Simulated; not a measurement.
Results of a calculation; reference values are marked as such.
Mt I, 109 electrons, occupied as [Rn] 5f14 6d8.5 7s0.5 (fractional occupations, a model configuration).

Code: a radial shooting solver on a logarithmic mesh with Libxc functionals. Model: scalar-relativistic Kohn-Sham, PBE, spin-unpolarised, spherical densities, point nucleus.

Energy parts (hartree):
part                        energy
total                  -43702.1321
kinetic                 57367.4603
electron-nucleus      -116109.4588
Hartree                 15689.2366
exchange-correlation     -649.3703

Orbitals (lengths in bohr, moments of r in powers of bohr; r(max) is where P^2 peaks; r(90%) holds 90 % of the orbital's charge):
1s: occ. 2; eigenvalue (hartree) -6601.572; r(90%) 0.0195; r(max) 0.005604; <r> 0.01026
2s: occ. 2; eigenvalue (hartree) -1326.076; r(90%) 0.0681; r(max) 0.03596; <r> 0.04311
2p: occ. 6; eigenvalue (hartree) -1008.619; r(90%) 0.0709; r(max) 0.03306; <r> 0.04307
3s: occ. 2; eigenvalue (hartree) -352.2372; r(90%) 0.166; r(max) 0.1038; <r> 0.1124
3p: occ. 6; eigenvalue (hartree) -267.3649; r(90%) 0.182; r(max) 0.1119; <r> 0.1216
3d: occ. 10; eigenvalue (hartree) -214.1898; r(90%) 0.173; r(max) 0.09255; <r> 0.1120
4s: occ. 2; eigenvalue (hartree) -98.78755; r(90%) 0.343; r(max) 0.2302; <r> 0.2401
4p: occ. 6; eigenvalue (hartree) -71.36725; r(90%) 0.386; r(max) 0.2564; <r> 0.2683
4d: occ. 10; eigenvalue (hartree) -51.11591; r(90%) 0.408; r(max) 0.2591; <r> 0.2770
4f: occ. 14; eigenvalue (hartree) -31.87991; r(90%) 0.402; r(max) 0.2189; <r> 0.2640
5s: occ. 2; eigenvalue (hartree) -24.69150; r(90%) 0.671; r(max) 0.4610; <r> 0.4770
5p: occ. 6; eigenvalue (hartree) -15.67643; r(90%) 0.780; r(max) 0.5266; <r> 0.5509
5d: occ. 10; eigenvalue (hartree) -8.41417; r(90%) 0.902; r(max) 0.5808; <r> 0.6251
5f: occ. 14; eigenvalue (hartree) -1.75608; r(90%) 1.18; r(max) 0.6542; <r> 0.7762
6s: occ. 2; eigenvalue (hartree) -4.07980; r(90%) 1.41; r(max) 0.9280; <r> 0.9960
6p: occ. 6; eigenvalue (hartree) -1.78818; r(90%) 1.81; r(max) 1.135; <r> 1.264
6d: occ. 8.5; eigenvalue (hartree) -0.17143; r(90%) 3.25; r(max) 1.554; <r> 2.064
7s: occ. 0.5; eigenvalue (hartree) -0.27625; r(90%) 4.06; r(max) 2.293; <r> 2.743

The highest occupied level is 6d at -4.665 eV. Summed over all electrons, <r^2> = 80.60 bohr^2, which gives a Langevin (diamagnetic) susceptibility term of -63.8 x 10^-6 cm^3/mol. The density falls to 0.001 e/bohr^3 at r = 4.52 bohr.

The run behind this needed 0.17 s of wall time on one thread (processor not recorded).
